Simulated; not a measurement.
Total energies of AsH2(OEt) (C2H7AsO) from the program at PBE0-D4/def2-TZVP, gas phase (1 Eh = 27.2114 eV = 2625.5 kJ/mol). The reference geometry is relaxed at r2SCAN-D4/def2-SVP.

Cartesian coordinates in Å:
```
As -1.305 -1.914 -0.525
H -1.894 -1.778 -1.925
H -0.135 -2.754 -1.074
O -0.506 -0.287 -0.605
C 0.229 0.087 0.550
C 0.638 1.535 0.393
H -0.377 -0.044 1.471
H 1.130 -0.553 0.666
H 1.228 1.870 1.261
H 1.246 1.664 -0.515
H -0.252 2.176 0.303
```

```tsv
state	geometry	energy (Eh)
charge 0 singlet	reference	-2391.12120
charge 1 doublet	reference	-2390.78042
free As atom (quartet)	–	-2235.53903
free H atom (doublet)	–	-0.50104
free O atom (triplet)	–	-75.01860
free C atom (triplet)	–	-37.80537
```

**Question.** Work out the vertical ionisation energy to the doublet.

**Answer.** E(charge 1 doublet) − E(charge 0 singlet) = -2390.78042 − (-2391.12120) = 0.34078 Eh = 9.27 eV. For comparison, −ε of the highest occupied level is 7.15 eV at this level, 2.12 eV less.

**Question.** What is the binding energy per atom against free atoms?

**Answer.** Atoms: 1 × (-2235.53903) + 7 × (-0.50104) + 1 × (-75.01860) + 2 × (-37.80537) = -2389.67565 Eh. Binding: -2389.67565 − (-2391.12120) = 1.44555 Eh = 39.34 eV, or 3.58 eV for each of 11 atoms (no zero-point energy, no counterpoise term).

Of two timed runs behind this (PBE0-D4/def2-TZVP single point; inputs of 11 atoms), the shorter took 2.3 s of wall time and the longer 4.8 s, on 4 threads of Arm Neoverse V1. Launch command: `dft run in.yaml --threads 4 --pin off --events-out ev --progress --plain --max-ram 3916MiB`. The hosts were shared, and the program was a development build.
